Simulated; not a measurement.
Q: The mean radii <r> (bohr) of the occupied orbitals of an atom or ion are listed with their occupations. Calculated with a radial shooting solver on a logarithmic mesh with Libxc functionals: Dirac Kohn-Sham, BLYP, spin-unpolarised, spherical densities, point nucleus.

| orbital | occ. | <r> |
|---|---|---|
| 1s1/2 | 2 | 0.01479 |
| 2s1/2 | 2 | 0.06144 |
| 2p1/2 | 2 | 0.05011 |
| 2p3/2 | 4 | 0.05967 |
| 3s1/2 | 2 | 0.1597 |
| 3p1/2 | 2 | 0.1505 |
| 3p3/2 | 4 | 0.1677 |
| 3d3/2 | 4 | 0.1451 |
| 3d5/2 | 6 | 0.1503 |
| 4s1/2 | 2 | 0.3459 |
| 4p1/2 | 2 | 0.3448 |
| 4p3/2 | 4 | 0.3782 |
| 4d3/2 | 4 | 0.3752 |
| 4d5/2 | 6 | 0.3851 |
| 4f5/2 | 6 | 0.3724 |
| 4f7/2 | 5 | 0.3771 |
| 5s1/2 | 2 | 0.6897 |
| 5p1/2 | 2 | 0.7101 |
| 5p3/2 | 4 | 0.7656 |
| 6s1/2 | 2 | 1.206 |

Name the element and its charge. Open shells, if any, fill j = l - 1/2 first.

A: Z = 87, francium, charge +20: Fr20+ in [Xe] 4f11 6s2. The 1s radius gives Z: for a bare nucleus <r> = (2 gamma + 1)/(2Z) with gamma = sqrt(1 - (Z/c)^2), 0.01463 bohr for Z = 87, and screening makes it slightly larger (0.01479 here). The occupations add up to 67, and the charge is Z minus that.

Run time: the run behind this took 0.29 s on one thread (processor not recorded).
